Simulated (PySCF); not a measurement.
Identify the unknown among the candidates.

All candidates are C4H6O4S.

| technique | computed result |
| --- | --- |
| UV, strongest line | among the 8 lowest singlet transitions: S3 at 6.06 eV (204 nm, f = 0.302) [TDDFT CAM-B3LYP/def2-SVPD] |
| Dipole | 5.69 D [CAM-B3LYP/def2-SVPD] |
| Polarisability | 80.2 au [CAM-B3LYP/def2-SVPD] |
| 1H NMR | chemical shifts (computed TMS as zero) by class: 8.71 (1 H), 6.87 (1 H), 6.81 (1 H), 6.59 (1 H), 4.12 (2 H) ppm [GIAO PBE0/pcSseg-1] |
| UV, first state | lowest singlet excitation: 4.04 eV (307 nm, f = 0.003) [TDDFT CAM-B3LYP/def2-SVPD] |
| NMR, other nuclei | isotropic shieldings of nuclei other than C and H, by class: -277 (1 O), 94 (2 O), 136 (1 O), 200 (1 S) ppm [GIAO PBE0/pcSseg-1] |
| 13C NMR | chemical shifts (computed TMS as zero) by class: 203.0 (1 C), 147.6 (1 C), 143.2 (1 C), 62.0 (1 C) ppm [GIAO PBE0/pcSseg-1] |
| Rotational structure | rotational constants A, B, C: 2.679, 1.077, 0.929 GHz [GFN2-xTB] |

The electronic properties come from PySCF, for the isolated species, density fitting. Levels stand in brackets. Isolated species at its GFN2-xTB geometry (one conformer only). Each NMR value is the plain mean over a class of atoms that symmetry, rotation or inversion makes alike.

Question: Which candidate is it?
A. `C=C(C(=O)O)S(C)(=O)=O`
B. `CS(=O)(=O)[C@@H]1CC(=O)O1`
C. `C=CC(=O)CS(=O)(=O)O`
D. `C=COC(=C)S(=O)(=O)O`

Answer: C. It is `C=CC(=O)CS(=O)(=O)O`. Numbering: `[CH2:1]=[CH:2][C:3](=[O:4])[CH2:5][S:6](=[O:7])(=[O:8])[OH:9]`. 4 carbons fall into 4 classes; from least to most shielded: ketone carbonyl carbon [C3] (203.0 ppm), alkene CH carbon [C2] (147.6 ppm), terminal =CH2 carbon [C1] (143.2 ppm), sp3 carbon bound to sulfur [C5] (62.0 ppm). Hydrogen classes from least to most shielded: 1 H on a hydroxyl oxygen, O9 (8.71 ppm), 1 H on an alkene CH carbon, C2 (6.87 ppm), 1 H on a terminal =CH2 carbon, C1 (6.81 ppm), 1 H on a terminal =CH2 carbon, C1 (6.59 ppm), 2 H on an sp3 carbon bound to sulfur, C5 (4.12 ppm, a mean of values up to 1.0 ppm apart in this geometry). The other shieldings belong to: -277 ppm, ketone oxygen [O4]; 94 ppm, sulfonyl oxygen [O7/O8]; 136 ppm, hydroxyl oxygen [O9]; 200 ppm, sulfonyl sulfur [S6]. S1 is mainly HOMO→LUMO (weight 0.85); the largest Löwdin shares of the orbital it empties are 0.48 on the ketone oxygen, 0.11 on the sp3 carbon bound to sulfur, 0.11 on the ketone carbonyl carbon and 0.10 on a sulfonyl oxygen, of the orbital it fills 0.25 on the ketone carbonyl carbon, 0.23 on the terminal =CH2 carbon, 0.22 on the ketone oxygen and 0.12 on the alkene CH carbon. The optimised geometry has point group C1 and is an asymmetric top.

The others, at the same levels:
- `C=C(C(=O)O)S(C)(=O)=O` fails: its computed 13C shifts are 170.0 (1 C), 152.9 (1 C), 139.6 (1 C), 49.9 (1 C) ppm, 1H shifts are 7.10 (1 H), 7.03 (1 H), 6.60 (1 H), 3.21 (3 H) ppm and rotational constant A is 2.332 GHz (against 2.679 GHz).
- `CS(=O)(=O)[C@@H]1CC(=O)O1` fails: its computed 13C shifts are 169.0 (1 C), 84.8 (1 C), 42.7 (1 C), 41.6 (1 C) ppm, 1H shifts are 4.81 (1 H), 4.15 (1 H), 3.68 (1 H), 2.84 (3 H) ppm and lowest singlet excitation is 6.03 eV (206 nm, f = 0.000) (against 4.04 eV).
- `C=COC(=C)S(=O)(=O)O` fails: its computed lowest singlet excitation is 5.59 eV (222 nm, f = 0.097) (against 4.04 eV), strongest line among the 8 lowest singlet transitions is S2 at 6.80 eV (182 nm, f = 0.248) (against S3 at 6.06 eV) and rotational constant A is 2.157 GHz (against 2.679 GHz).

Each candidate is one conformer, not necessarily the lowest. Dipoles, sizes and rotational constants follow the conformer. The torsions of the flexible species, by atom-mapped SMILES:
- `[CH2:1]=[CH:2][C:3](=[O:4])[CH2:5][S:6](=[O:7])(=[O:8])[OH:9]`: C1–C2–C3–O4 170°, C2–C3–C5–S6 -113°, C3–C5–S6–O7 174°, H–O9–S6–C5 55°
- `[CH2:1]=[C:2]([C:3](=[O:4])[OH:5])[S:6]([CH3:7])(=[O:8])=[O:9]`: C1–C2–C3–O4 -145°, C1–C2–S6–C7 116°, H–O5–C3–C2 178°
- `[CH3:1][S:2](=[O:3])(=[O:4])[C@@H:5]1[CH2:6][C:7](=[O:8])[O:9]1`: C1–S2–C5–C6 145°
- `[CH2:1]=[CH:2][O:3][C:4](=[CH2:5])[S:6](=[O:7])(=[O:8])[OH:9]`: C1–C2–O3–C4 20°, C2–O3–C4–C5 -138°, O3–C4–S6–O7 15°, H–O9–S6–C4 -109°

Wall-clock times with 15 atoms in the input: PBE0/pcSseg-1 NMR shielding (3 runs), 30 to 57 s each; TDDFT PBE0/def2-SVPD, 87 s; TDDFT CAM-B3LYP/def2-SVPD (3 runs), 46 s to 2.2 min each. They ran on one thread of Arm Neoverse N1 or Intel Xeon Platinum 8488C (where recorded). Each time covers all that its run computed. Some hosts were shared with other jobs.
